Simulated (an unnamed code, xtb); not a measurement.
One start relaxed at several levels (xtb for GFN2-xTB, else the unnamed code in def2-TZVP; the unnamed code runs restricted): Ge(OH)4 (intended: SMILES [OH][Ge]([OH])([OH])[OH]), bond O4-H8 stretched by 0.5 A.

```xyz
9

O     -1.6485    -0.0127    -0.6230
Ge    -0.0235     0.0406    -0.0524
O      0.1130     0.0319     1.6650
O      0.7887    -1.3647    -0.6335
O      0.6473     1.5148    -0.6259
H     -2.0873    -0.8596    -0.5757
H      0.0251     0.8844     2.0885
H      1.7385    -1.9654     0.2921
H      0.4469     1.7308    -1.5347
```
Charge 0, spin multiplicity 1.

Bonds are judged by distance (1.2 times the sum of covalent radii, 1.32 for bridging hydrogen, 1.5 where pieces are held stiffly; atoms across a flat four-ring of two O, N, S or halogen bridges, and doubly bridged s-block atoms, are not joined).

```json
[
 {"level": "GFN2-xTB", "first stationary point": "minimum", "lowering from it (kcal/mol)": "0.0", "final structure": "same bonds", "point group": "S4", "Ge–O bonds (Å)": "1.721 to 1.722", "O–H bonds (Å)": "0.955", "lowest mode (cm⁻¹)": "169", "rough cost (core-s, shared machine)": "-"},
 {"level": "PBE", "first stationary point": "minimum", "lowering from it (kcal/mol)": "0.0", "final structure": "same bonds", "point group": "S4", "Ge–O bonds (Å)": "1.782", "O–H bonds (Å)": "0.973", "lowest mode (cm⁻¹)": "139", "rough cost (core-s, shared machine)": "300"},
 {"level": "B3LYP (VWN5)", "first stationary point": "minimum", "lowering from it (kcal/mol)": "0.0", "final structure": "same bonds", "point group": "S4", "Ge–O bonds (Å)": "1.767", "O–H bonds (Å)": "0.964", "lowest mode (cm⁻¹)": "145", "rough cost (core-s, shared machine)": "500"}
]
```
